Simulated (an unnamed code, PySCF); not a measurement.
C$_{4}$H$_{12}$O$_{2}$Si (SMILES CC[Si](O)(O)CC), singlet, geometry from GFN2-xTB. Base run: CASSCF(4,4)/STO-3G (PySCF).

PySCF was given this input:
```python
from pyscf import gto, scf, mcscf
import numpy

mol = gto.Mole()
mol.atom = '''
    C     2.804446   -0.422334   -0.358451
    C     1.430524   -1.009412   -0.667531
    Si    0.007410    0.039795    0.030328
    O     0.055718    1.596970   -0.475990
    O     0.231189   -0.056110    1.650269
    C    -1.719085   -0.540331   -0.513517
    C    -2.844400    0.207754    0.194922
    H     2.918666    0.556230   -0.820995
    H     3.596399   -1.067911   -0.734630
    H     2.932472   -0.311568    0.715019
    H     1.381527   -2.016132   -0.255848
    H     1.322990   -1.110088   -1.747820
    H     0.847696    2.116797   -0.362805
    H    -0.387079    0.356989    2.248060
    H    -1.831938   -0.402841   -1.587635
    H    -1.829159   -1.608340   -0.323875
    H    -2.752811    1.276456    0.020315
    H    -2.809397    0.030612    1.268223
    H    -3.817267   -0.118282   -0.169360
'''
mol.basis = 'sto-3g'
mol.charge = 0
mol.spin = 0
mol.verbose = 4
mol.build()

mf = scf.RHF(mol)
mf.kernel()
mc = mcscf.CASSCF(mf, 4, 4)
mc.fix_spin_(ss=0.0)
mc.kernel()
occ = numpy.linalg.eigvalsh(mc.fcisolver.make_rdm1(mc.ci, mc.ncas, mc.nelecas))[::-1]
ss = mc.fcisolver.spin_square(mc.ci, mc.ncas, mc.nelecas)[0]
print('natural occupations', occ.round(4), ' <S^2>', round(ss, 4))
```

Programs used: unnamed code, PySCF; a row that names a program was run with it.

Each row names what was changed in the base input (with any setting that the change needs).

```tsv
change	ΔE vs base (kcal/mol)	natural occupations	<S^2> of the state	outcome
base	0.000	1.98 1.98 0.02 0.02	0.00	converged
state_average = 2 states	8.87	-	-	converged
orbitals = fixed (CASCI); correction = SC-NEVPT2	(withheld)	2.00 2.00 0.00 0.00	0.00	converged
active space = 6 electrons, 7 orbitals	-	-	-	not converged
fix_spin_ = off	0.000	1.98 1.98 0.02 0.02	0.00	converged
active space = 6 electrons, 6 orbitals	-15.24	1.99 1.98 1.98 0.02 0.02 0.01	0.00	converged
solver = newton	1.03	1.99 1.98 0.02 0.01	0.00	converged
orbitals = fixed (CASCI)	(withheld)	2.00 2.00 0.00 0.00	0.00	converged
active space = 2 electrons, 3 orbitals	7.81	1.98 0.02 0.00	0.00	converged
code = unnamed; correction = SC-NEVPT2, all electrons	-181.8	-	-	converged
active space = 6 electrons, 8 orbitals	-	-	-	not converged
```

Task: Complete the blanks.

Result: 
- orbitals = fixed (CASCI); correction = SC-NEVPT2, ΔE vs base (kcal/mol): -180.6
- orbitals = fixed (CASCI), ΔE vs base (kcal/mol): 14.25

Active orbitals are taken around the Fermi level unless the row says otherwise; CASSCF can end in different local minima, and two programs can end on different orbitals. State-averaged rows give the lowest state.
